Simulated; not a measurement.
Problem. These are the eigenvalues of the occupied orbitals of an atom or ion with whole-number occupations (eV). Method: non-relativistic Kohn-Sham, r2SCAN, spin-polarised, spherical densities, point nucleus; meta-GGA in the generalised Kohn-Sham scheme; computed with a radial shooting solver on a logarithmic mesh with Libxc functionals.

1s down: -137587.2
1s up: -137587.2
2s up: -24644.97
2s down: -24644.72
2p up: -23956.69
2p down: -23956.51
3s up: -6542.816
3s down: -6542.772
3p up: -6195.509
3p down: -6195.468
3d up: -5547.025
3d down: -5546.903
4s up: -1796.919
4s down: -1796.863
4p up: -1627.385
4p down: -1627.303
4d up: -1309.553
4d down: -1309.414
4f up: -864.1045
4f down: -863.9613
5s up: -418.8856
5s down: -418.6111
5p up: -346.3137
5p down: -346.0532
5d up: -215.5974
5d down: -215.3292
6s up: -62.8230
6s down: -60.1845
5f up: -53.3017
5f down: -52.7638
6p up: -41.0573
6p down: -37.8701
6d up: -8.9674
7s up: -5.1044
7s down: -3.9249

Which element is it, and in what charge state? The configuration may be excited. Open shells, if any, are filled with parallel spins first.

Solution. Z = 107, bohrium, charge 0: Bh in [Rn] 5f14 6d5 7s2. The list shows which subshells hold electrons but not how many an open one holds; the 1s level, -5056.2 hartree, gives Z - s = 100.6 by -(Z - s)^2/2, which with screening narrows Z to a few neighbours, and the depths of the outer levels then fix element, charge and occupations together.

Cost: the run behind this took 0.36 s of wall time on one thread (processor not recorded).
